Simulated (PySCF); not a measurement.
Compound: 5-fluoro-m-xylene, C8H9F.
Atom-mapped SMILES: `[CH3:1][c:2]1[cH:3][c:4]([CH3:5])[cH:6][c:7]([F:8])[cH:9]1`

Geometry (GFN2-xTB, Å), atoms numbered from 1 in this order:
```
atom  x, y, z in Å
C1     2.5941   -0.6013   -0.0381
C2     1.2191   -0.0071   -0.0187
C3     0.0904   -0.8129    0.0373
C4    -1.1915   -0.2776    0.0319
C5    -2.3923   -1.1700    0.1087
C6    -1.3446    1.1012   -0.0243
C7    -0.2171    1.8973   -0.0798
F8    -0.3698    3.2403   -0.1353
C9     1.0591    1.3716   -0.0806
H10    3.2764   -0.0130    0.5713
H11    2.5833   -1.6236    0.3301
H12    2.9798   -0.6101   -1.0576
H13    0.2112   -1.8857    0.0859
H14   -2.1779   -2.1466   -0.3182
H15   -2.6828   -1.3132    1.1497
H16   -3.2354   -0.7303   -0.4183
H17   -2.3226    1.5564   -0.0257
H18    1.9118    2.0307   -0.1300
```

Probes without a nucleus sit at each ring's centroid and 1 Å off its mean plane on both sides; NICS is minus the shielding there, NICSzz its component along the normal. Level: GIAO PBE0/pcSseg-1 (PySCF, non-relativistic, gas phase) on the GFN2-xTB geometry, one conformer.

Ring bond lengths (Å), with Mayer bond orders in brackets: C2–C3 1.388 (1.41), C3–C4 1.389 (1.40), C4–C6 1.388 (1.38), C6–C7 1.381 (1.43), C7–C9 1.380 (1.44), C9–C2 1.389 (1.37).

Question: Give the NICS values of each ring in ppm.

Answer: 
| ring | type | NICS(0) | NICS(1), two faces | NICS(1)zz, two faces | rms pucker (Å) | centre to ring atoms, mean (Å) |
| --- | --- | --- | --- | --- | --- | --- |
| C2–C3–C4–C6–C7–C9 | 6-membered carbocycle; formal bonds all aromatic | -9.9 | -11.0 / -11.0 | -26.1 / -26.1 | 0.00 | 1.39 |

Question: What do they say, and how far can they be read as aromaticity?

Answer: 
- C2–C3–C4–C6–C7–C9: mean NICS(1)zz -26.1 ppm, shielded. The ring is flat and has no four-coordinate atom; by the NICS criterion it is aromatic.

Question: How equal are the bonds by HOMA? Use HOMA with the parameters of Krygowski (1993).

Answer: 
- C2–C3–C4–C6–C7–C9: HOMA 1.00 = 1 − EN − GEO, with mean bond length 1.386 Å, EN = α(Ropt − mean)² = 0.001 and GEO = α × variance = 0.004. The geometric and the magnetic index point the same way.

Question: How shielded are the nuclei of the rings and their hydrogens (means over atoms taken as equivalent)?

Answer: 
| atoms | environment | σ isotropic (ppm) | principal values of the symmetric part, first atom (ppm) |
| --- | --- | --- | --- |
| C2 (×2) | substituted aromatic carbon | 40.9 | -58.9, 9.4, 172.3 |
| C3 | aromatic CH carbon | 57.1 | -39.4, 61.2, 149.5 |
| C6 (×2) | aromatic CH carbon | 68.6 | -10.8, 59.5, 157.0 |
| C7 | aromatic C–F carbon | 13.5 | -72.8, 32.2, 81.1 |
| H13 | aromatic hydrogen | 24.71 | 21.0, 23.4, 29.8 |
| H17 (×2) | aromatic hydrogen | 24.75 | 21.0, 24.5, 28.7 |

The PBE0/pcSseg-1 NMR shielding run behind this (18 atoms in its input) took 48 s (wall time) on one thread of Arm Neoverse N1, with a peak memory of 0.79 GiB. The host was shared with other jobs.
